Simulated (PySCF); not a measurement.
## Electron correlation in Ti (titanium, neutral)

[Ar] 3d4, high-spin 5D determinant (an excited configuration). Calculation: PySCF 2.14, in def2-QZVPPD; the non-relativistic Hamiltonian (point nucleus). Frozen: [Ne]; 12 electrons correlated.

| level | correlation energy (mhartree) |
| --- | --- |
| CCSD | -367.25 |
| (T) | -14.45 |
| CCSD(T) | -381.70 |

Diagnostics: T1 = 0.018, D1 = 0.0555, largest double amplitude 0.044.

Cost of the coupled-cluster step: about 100 core-seconds, for 12 correlated electrons.

Iterations:

```
CC2 = 0
CCSD nocc = (np.int64(8), np.int64(4)), nmo = (88, 88)
frozen orbitals [[0, 1, 2, 3, 4], [0, 1, 2, 3, 4]]
max_cycle = 100
direct = 0
conv_tol = 1e-08
conv_tol_normt = 1e-06
diis_space = 8
diis_start_cycle = 0
Init t2, MP2 energy = -0.36065072104134
Init E_corr(UCCSD) = -0.360650721104101
cycle = 1  E_corr(UCCSD) = -0.358337065642903  dE = 0.00231365546  norm(t1,t2) = 0.0859809
cycle = 2  E_corr(UCCSD) = -0.366992917246074  dE = -0.0086558516  norm(t1,t2) = 0.0369487
cycle = 3  E_corr(UCCSD) = -0.366502388056524  dE = 0.00049052919  norm(t1,t2) = 0.0310266
cycle = 4  E_corr(UCCSD) = -0.366889251744144  dE = -0.000386863688  norm(t1,t2) = 0.0151588
cycle = 5  E_corr(UCCSD) = -0.366993298976494  dE = -0.000104047232  norm(t1,t2) = 0.0186831
cycle = 6  E_corr(UCCSD) = -0.367475318046666  dE = -0.00048201907  norm(t1,t2) = 0.008488
cycle = 7  E_corr(UCCSD) = -0.367306667474632  dE = 0.000168650572  norm(t1,t2) = 0.00304632
cycle = 8  E_corr(UCCSD) = -0.367166601285794  dE = 0.000140066189  norm(t1,t2) = 0.00169581
cycle = 9  E_corr(UCCSD) = -0.367224555958692  dE = -5.79546729e-05  norm(t1,t2) = 0.000809902
cycle = 10  E_corr(UCCSD) = -0.367254642826216  dE = -3.00868675e-05  norm(t1,t2) = 0.000337033
cycle = 11  E_corr(UCCSD) = -0.367253024324192  dE = 1.61850202e-06  norm(t1,t2) = 0.000159303
cycle = 12  E_corr(UCCSD) = -0.367248399840459  dE = 4.62448373e-06  norm(t1,t2) = 5.15427e-05
cycle = 13  E_corr(UCCSD) = -0.367248903967435  dE = -5.04126976e-07  norm(t1,t2) = 3.04575e-05
cycle = 14  E_corr(UCCSD) = -0.367247953795459  dE = 9.50171976e-07  norm(t1,t2) = 1.29538e-05
cycle = 15  E_corr(UCCSD) = -0.367248192172862  dE = -2.38377403e-07  norm(t1,t2) = 8.0624e-06
cycle = 16  E_corr(UCCSD) = -0.367248166496863  dE = 2.56759985e-08  norm(t1,t2) = 5.66648e-06
cycle = 17  E_corr(UCCSD) = -0.367248113832272  dE = 5.26645911e-08  norm(t1,t2) = 4.02533e-06
cycle = 18  E_corr(UCCSD) = -0.367248107446858  dE = 6.3854137e-09  norm(t1,t2) = 2.08483e-06
cycle = 19  E_corr(UCCSD) = -0.367248124472211  dE = -1.7025353e-08  norm(t1,t2) = 1.57831e-06
cycle = 20  E_corr(UCCSD) = -0.367248115019357  dE = 9.45285444e-09  norm(t1,t2) = 5.15261e-07
UCCSD converged
E(UCCSD) = -848.6204761643322  E_corr = -0.3672481150193569
UCCSD(T) correction = -0.0144486012369444
```

This basis was not built for core-valence correlation, so the inner-shell part is incomplete.
